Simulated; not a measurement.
Reactions of `[CH3][AlH][S][GeH3]`.

Gas-phase electronic energies from the program, PBE0-D4/def2-TZVP geometries. CCSD(T)/CBS is the MP2 limit (def2-TZVPP, def2-QZVPP) plus CCSD(T) − MP2 in def2-TZVPP, frozen cores. This one scheme is used for every species. Functionals use def2-TZVPP. For Ge outer-core shells are correlated without core-valence functions, which leaves a few kJ/mol of doubt a bond. Scalar relativity is left out up to krypton. Each species was taken in one conformer, which may not be the lowest.

```
                                                                 reaction  CCSD(T)/CBS(def2) (kcal/mol)
                      `[CH3][AlH][S][GeH3]` → `[CH3][AlH][SH]` + `[GeH2]`                          52.4
        `[CH3][AlH][S][GeH3]` + `C=C` → `C=[CH][AlH][CH3]` + `[SH][GeH3]`                          29.9
 `[CH3][AlH][S][GeH3]` + `[SiH3]S` → `[CH3][AlH][S][SiH3]` + `[SH][GeH3]`                             ?
                                `[CH3][AlH][S][GeH3]` → `C[S][AlH][GeH3]`                          19.6
   `[CH3][AlH][S][GeH3]` + `F[SiH3]` → `[CH3][AlH][SiH2]F` + `[SH][GeH3]`                          33.8
`[CH3][AlH][S][GeH3]` + `N[SiH3]` → `[SiH3][NH][GeH3]` + `[CH3][AlH][SH]`                             ?
```

Problem. Fill in the missing values. (An estimate is asked.)

Solution. Computed: `[CH3][AlH][S][GeH3]` + `[SiH3]S` → `[CH3][AlH][S][SiH3]` + `[SH][GeH3]`: 0.0 kcal/mol; `[CH3][AlH][S][GeH3]` + `N[SiH3]` → `[SiH3][NH][GeH3]` + `[CH3][AlH][SH]`: +9.6 kcal/mol.

Largest T1 diagnostic: 0.012, for `C[S][AlH][GeH3]`.

Wall times of runs on species here (3 to 11 atoms): PBE0-D4/def2-TZVPP single point (13 runs), 0.5 to 5.5 s each; PBE0-D4/def2-TZVP relaxation (13 runs), 2.7 s to 2.1 min each; MP2/def2-QZVPP single point (8 runs), 5.5 to 33 s each; PBE0-D4/def2-TZVP vibrational analysis (11 runs), 3 s to 2.9 min each. They ran on 2 to 4 threads of various AMD EPYC, Arm Neoverse and Intel Xeon processors (where recorded). Some hosts were shared, and the program was a development build.
